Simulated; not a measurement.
Reactions of GeH₆OSSi, SMILES `[OH][GeH2][SiH2]S`.

Gas-phase electronic energies from the program, PBE0-D4/def2-TZVP geometries. CCSD(T)/CBS adds triple-zeta CCSD(T) − MP2 to the extrapolated MP2 energy (def2 sets, frozen cores). This one scheme is used for every species. DFT in def2-TZVPP. For Ge outer-core shells are correlated without core-valence functions, which leaves a few kJ/mol of doubt a bond. Scalar relativity is left out up to krypton. Each species was taken in one conformer, which may not be the lowest. Close contacts that the SMILES don't draw, and that count in the energies: S···Al 2.57 Å in `C=[C]([AlH2])[SiH2]S`.

| reaction | B2PLYP (kcal/mol) | PBE0-D4 (kcal/mol) | CCSD(T)/CBS(def2) (kcal/mol) |
| --- | --- | --- | --- |
| `[OH][GeH2][SiH2]S` + `C=C=C(O)F` → `[OH][GeH2][F]` + `C=C=C(O)[SiH2]S` | -35.4 | -30.3 | -35.2 |
| `[OH][GeH2][SiH2]S` + `CC(=N)S` → `C[C](=N)[GeH2][OH]` + `S[SiH2]S` | -12.1 | -10.1 | -13.0 |
| `[OH][GeH2][SiH2]S` + `C[SiH](O)O[SiH2]O` → `C[SiH](O)[O][GeH2][OH]` + `O[SiH2][SiH2]S` | 21.3 | 19.7 | 21.2 |
| `[OH][GeH2][SiH2]S` + `BC(F)[SiH3]` → `[BH2][GeH2][OH]` + `FC([SiH3])[SiH2]S` | 13.2 | 15.3 | 12.3 |
| `[OH][GeH2][SiH2]S` + `N=CO` → `[OH][GeH2][SiH3]` + `N=C(O)S` | 22.2 | 22.6 | 23.6 |
| `[OH][GeH2][SiH2]S` + `B[C](=C)[AlH2]` → `C=[C]([AlH2])[SiH2]S` + `[BH2][GeH2][OH]` | 5.7 | 3.5 | 3.9 |
| `[OH][GeH2][SiH2]S` + `FCOB[SiH3]` → `FCOB[SiH2]S` + `[OH][GeH2][SiH3]` | -0.4 | 0.4 | 0.5 |

Largest T1 diagnostic: 0.014, for `N=C(O)S`.

Wall times of runs on species here (6 to 14 atoms): PBE0-D4/def2-TZVPP single point (20 runs), 0.85 to 5.5 s each on 2 to 4 threads, plus one NVIDIA H100 GPU for 3 of the runs; PBE0-D4/def2-TZVP vibrational analysis (13 runs), 23 s to 3.7 min each on 2 to 4 threads. They ran on various AMD EPYC, Arm Neoverse and Intel Xeon processors (where recorded). Some hosts and some GPUs were shared with other jobs. The program was a development build.
